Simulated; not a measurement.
Charge is removed step by step from the 6s down level of Bk+, starting from [Xe] 4f14 5d10 5f9 6s(up 1, down 1) 6p6 7s1. All-electron calculation, scalar-relativistic Kohn-Sham, r2SCAN, spin-polarised, spherical densities, finite nucleus; open shells are filled with parallel spins first (spin-orbit coupling, left out, can overturn this in heavy ions); meta-GGA in the generalised Kohn-Sham scheme; Fermi nuclear charge, rms radius 5.82 fm (estimated from 0.836 A^(1/3) + 0.57 fm). Program: a radial shooting solver on a logarithmic mesh with Libxc functionals.

removed (e)  E - E(0) (eV)  eigenvalue (eV)  E minus straight line (eV)
0                    0.000          -60.095                       0.000
0.1                  6.056          -61.192                      -0.510
0.2                 12.221          -62.303                      -0.910
0.3                 18.499          -63.425                      -1.198
0.4                 24.889          -64.558                      -1.373
0.5                 31.394          -65.701                      -1.434
0.6                 38.013          -66.854                      -1.381
0.7                 44.747          -68.017                      -1.211
0.8                 51.599          -69.188                      -0.926
0.9                 58.568          -70.369                      -0.522
1                   65.655          -71.559                       0.000

Removing the whole electron costs 65.655 eV by Delta-SCF, against 60.095 eV from minus the eigenvalue at the starting occupation. Slater's transition state (half an electron removed) gives 65.701 eV. Integrating minus the eigenvalue over the occupation (Janak's theorem) gives 65.743 eV. In this scalar-relativistic scheme the density is built from large components alone, so the theorem holds only approximately. The mean slope of the eigenvalue, de/dn, is 11.5 eV per electron.

Cost: 11 timed runs behind this took 0.4 to 0.44 s of wall time each (median 0.41 s), on one thread (processor not recorded).
